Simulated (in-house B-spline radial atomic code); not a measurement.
**Ionising the actinium ion Ac⁺ with different functionals**

Computed with a B-spline radial code for spherical atoms: scalar-relativistic (spin-free X2C) Hamiltonian, Fermi nucleus of rms radius 5.66974 fm, spin-polarised at highest spin, spherical fractional occupations for the functionals, the average over the highest-spin determinants for Hartree-Fock. The ionisation energy is the difference of two self-consistent energies, [Rn] 7s2 → [Rn] 7s1, without Breit or QED terms; ε is the level of the shell that loses the electron (its least bound occupied spin orbital). There is no spin-orbit coupling in this Hamiltonian.

| method | rung | ΔSCF (eV) | -ε(7s) (eV) |
| --- | --- | --- | --- |
| Hartree-Fock | Hartree-Fock | 10.52 | 10.67 |
| HF fractional | Hartree-Fock | 10.52 | 10.67 |
| LDA VWN5 | LDA | 11.97 | 9.44 |
| LDA PW92 | LDA | 11.98 | 9.44 |
| LDA exchange-only | LDA | 10.85 | 8.50 |
| PBE | GGA | 11.72 | 9.24 |
| PBEsol | GGA | 11.71 | 9.28 |
| BLYP | GGA | 11.72 | 9.12 |
| RPBE | GGA | 11.64 | 9.15 |
| PW91 | GGA | 11.76 | 9.29 |
| BP86 | GGA | 11.87 | 9.41 |
| AM05 | GGA | 11.64 | 9.21 |
| OLYP | GGA | 11.46 | 8.89 |
| TPSS | meta-GGA | 11.53 | 9.17 |
| SCAN | meta-GGA | 11.30 | 9.32 |
| r2SCAN | meta-GGA | 11.29 | 9.24 |
| revTPSS | meta-GGA | 11.53 | 9.19 |
| PBE0 | global hybrid | 11.59 | 9.80 |
| B3LYP | global hybrid | 11.78 | 9.71 |
| TPSSh | global hybrid | 11.51 | 9.40 |
| BHandHLYP | global hybrid | 11.52 | 10.21 |
| r2SCAN0 | global hybrid | 11.34 | 9.81 |
| B97-1 | global hybrid | 11.81 | 9.62 |
| HSE06 | range-separated hybrid | 11.62 | 9.49 |
| wB97X | range-separated hybrid | 11.89 | 11.51 |
| CAM-B3LYP | range-separated hybrid | 11.70 | 10.70 |
| LC-wPBE | range-separated hybrid | 11.36 | 11.52 |

(1) Among the functionals, which spreads more, the ΔSCF values or the orbital energies?

(2) How do they compare with the NIST value?

Answers

(1) The orbital energies: ΔSCF values span about 1.13 eV and the orbital energies 3.03 eV.

(2) NIST lists 11.75 eV ± 0.03 (semi-empirical, ground level to ground level). Errors run from -1.23 to +0.23 eV; PW91 is closest (+0.01 eV), though others lie within the uncertainty of it, and part of that can be cancellation, since the calculations leave out Breit-QED terms. Hartree-Fock also lacks correlation.

Time and hardware: 27 timed runs behind this took 0.39 to 6.4 s of wall time each (median 0.65 s), on one thread (processor not recorded).
